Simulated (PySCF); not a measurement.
Order these species by their calculated properties.

All species are isolated and taken at one optimised geometry, non-relativistic unless stated; the electronic structure was computed with PySCF and density fitting.

The conformers computed, where there is a choice (atom-mapped SMILES and torsion angles):
- `[CH3:1][CH2:2][C:3]([F:4])([F:5])[CH2:6][CH3:7]`: C1–C2–C3–F4 52°, C2–C3–C6–C7 59°
- `[CH3:1]/[C:2](=[CH:3]\[Cl:4])[C:5](=[O:6])[O-:7]`: C1–C2–C5–O6 1°
- `[CH2:1]=[CH:2][p:3]1[cH:4][cH:5][cH:6][c:7]1[CH:8]([CH3:9])[CH3:10]`: C1–C2–P3–C4 135°, C6–C7–C8–C9 26°
- `[CH3:1][S:2][c:3]1[n:4][n:5][c:6]([C:7]([F:8])([F:9])[F:10])[s:11]1`: C1–S2–C3–N4 0°, N5–C6–C7–F8 121°
- `[CH:1]#[C:2]/[C:3]([CH3:4])=[CH:5]/[CH2:6][n:7]1[cH:8][cH:9][cH:10][cH:11]1`: C3–C5–C6–N7 179°, C5–C6–N7–C8 -88°
- `[CH3:1][O:2][SiH2:3][C@H:4]([SiH3:5])[SiH2:6][SiH3:7]`: C1–O2–Si3–C4 177°, O2–Si3–C4–Si5 174°, Si3–C4–Si6–Si7 -59°
- `[CH3:1][c:2]1[n:3][s:4][n:5][c:6]1[S:7][C:8]([F:9])([F:10])[F:11]`: N5–C6–S7–C8 -2°, C6–S7–C8–F9 -61°

The conformers of `C=NC1=C[SiH2][C@H]2C[C@@H]1C2` and `C[C@@H]1C=C(C#N)C[Si@@H]1C` aren't listed.

Question: Rank by smallest rotational constant, lowest first (GFN2-xTB).
A. `O=C([O-])/C(C)=C/Cl`
B. `CCC(F)(F)CC`
C. `C#C/C(C)=C/Cn1cccc1`
D. `C=Cp1cccc1C(C)C`
E. `CO[SiH2][C@H]([SiH3])[SiH2][SiH3]`
F. `CSc1nnc(C(F)(F)F)s1`

Answer: F (0.390 GHz), C (0.458 GHz), E (0.563 GHz), D (0.726 GHz), A (0.968 GHz), B (1.703 GHz).

Question: By how much do the two ends of that ranking differ?

Answer: By 1.313 GHz, between `CCC(F)(F)CC` and `CSc1nnc(C(F)(F)F)s1`.

Question: Rank by dipole moment, highest first (PBE0/pcSseg-1 at GFN2-xTB geometries).
A. `CO[SiH2][C@H]([SiH3])[SiH2][SiH3]`
B. `C#C/C(C)=C/CN1C=CC=C1`
C. `c1ccc2n(c(cc2c1)C)C`
D. `CSc1nnc(C(F)(F)F)s1`
E. `C=CP1C=CC=C1C(C)C`
F. `CCC(F)(F)CC`
G. `N#Cc1ccn2ccccc12`

Answer: G (6.45 D), D (3.75 D), C (3.00 D), F (2.29 D), B (2.12 D), A (1.73 D), E (1.08 D).

Question: Rank by HOMO energy, lowest first (PBE0/pcSseg-1 at GFN2-xTB geometries).
A. `CCC(F)(F)CC`
B. `C[C@@H]1C=C(C#N)C[Si@@H]1C`
C. `Cc1cc2ccccc2n1C`
D. `c1cc(p(C=C)c1)C(C)C`
E. `[C@H]12C(N=C)=C[SiH2][C@@H](C2)C1`
F. `S(c1c(nsn1)C)C(F)(F)F`
G. `C#C/C(C)=C/Cn1cccc1`
H. `CO[SiH2][C@H]([SiH3])[SiH2][SiH3]`

Answer: A (-8.99 eV), H (-8.10 eV), B (-7.52 eV), F (-7.38 eV), E (-6.59 eV), D (-6.42 eV), G (-6.13 eV), C (-5.70 eV).

Question: Give the two extremes of that set in hartree.

Answer: `CCC(F)(F)CC`: -0.331 Eh; `Cc1cc2ccccc2n1C`: -0.210 Eh.

Question: Rank by HOMO–LUMO gap, lowest first (PBE0/pcSseg-1 at GFN2-xTB geometries).
A. `CCC(F)(F)CC`
B. `Cc1nsnc1SC(F)(F)F`
C. `CSC1=NN=C(C(F)(F)F)S1`
D. `N#Cc1ccn2ccccc12`
E. `C[C@@H]1C=C(C#N)C[Si@@H]1C`
F. `[SiH2]([SiH3])[C@@H]([SiH3])[SiH2]OC`
G. `C=NC1=C[SiH2][C@H]2C[C@@H]1C2`
H. `C#C/C(C)=C/Cn1cccc1`

Answer: D (4.70 eV), H (5.24 eV), C (5.35 eV), G (5.50 eV), B (5.69 eV), E (6.46 eV), F (7.92 eV), A (10.41 eV).

Timing: 11 timed runs behind this (PBE0/pcSseg-1 NMR shielding; inputs of 11 to 23 atoms) took 24 s to 2.2 min of wall time each (median 52 s), on one thread of various Arm Neoverse and Intel Xeon processors (where recorded). Some hosts were shared, so the times are rough.
